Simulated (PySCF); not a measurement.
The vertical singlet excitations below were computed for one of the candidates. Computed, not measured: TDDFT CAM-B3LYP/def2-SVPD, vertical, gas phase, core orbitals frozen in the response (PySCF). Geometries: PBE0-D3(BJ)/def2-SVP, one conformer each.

| state | ν̃ (cm⁻¹) | f | main configurations (H = HOMO, L = LUMO) |
| --- | --- | --- | --- |
| S1 | 40990 | 0.0039 | H-1→L (98%) |
| S2 | 43240 | 0.069 | H→L (84%), H-2→L+1 (15%) |
| S3 | 47400 | 0.0000 | H-1→L+1 (99%) |
| S4 | 51410 | 0.021 | H→L+1 (64%), H-2→L (34%) |
| S5 | 58740 | 0.454 | H-2→L (62%), H→L+1 (33%) |
| S6 | 60060 | 0.0000 | H→L+2 (92%) |
| S7 | 60860 | 0.458 | H-2→L+1 (82%), H→L (14%) |
| S8 | 64790 | 0.0000 | H-1→L+2 (34%), H→L+4 (26%), H→L+5 (22%) |
| S9 | 64820 | 0.0000 | H-1→L+2 (38%), H→L+4 (22%), H→L+5 (20%) |
| S10 | 65950 | 0.031 | H→L+3 (73%), H-2→L+2 (20%) |

Question: Which candidate is it?
A. `Fc1cncc(F)c1`
B. `CC1=NN(C(C)C)N=C1`
C. `Fc1ccnc(F)c1`

Answer: A. Its S1, at 5.08 eV, is the lowest among the candidates; the nearest of the others has S1 at 5.66 eV. S1 is HOMO-1→LUMO (98%). Löwdin shares by element: HOMO carbon 72% or more (atoms not listed hold the other 28%); LUMO carbon 44% or more, nitrogen 25% (atoms not listed hold the other 31%). At the same level the other candidates give, for their lowest levels:
- `Cc1cnn(C(C)C)n1`: 6.40 eV (f 0.197); 6.59 eV (f 0.000); 7.13 eV (f 0.002); 7.38 eV (f 0.001); 7.43 eV (f 0.012); T1 4.75 eV; HOMO -8.45, LUMO 1.22 eV
- `Fc1ccnc(F)c1`: 5.66 eV (f 0.031); 5.71 eV (f 0.003); 6.11 eV (f 0.001); 6.44 eV (f 0.027); 7.29 eV (f 0.480); T1 4.26 eV; HOMO -9.29, LUMO -0.14 eV
Triplets come from the Tamm–Dancoff approximation.

Time and hardware: 3 timed runs behind this (TDDFT CAM-B3LYP/def2-SVPD; inputs of 11 to 20 atoms) took 1.8 to 3.7 min of wall time each, on one thread of Arm Neoverse V2 (where recorded). Some hosts were shared with other jobs.
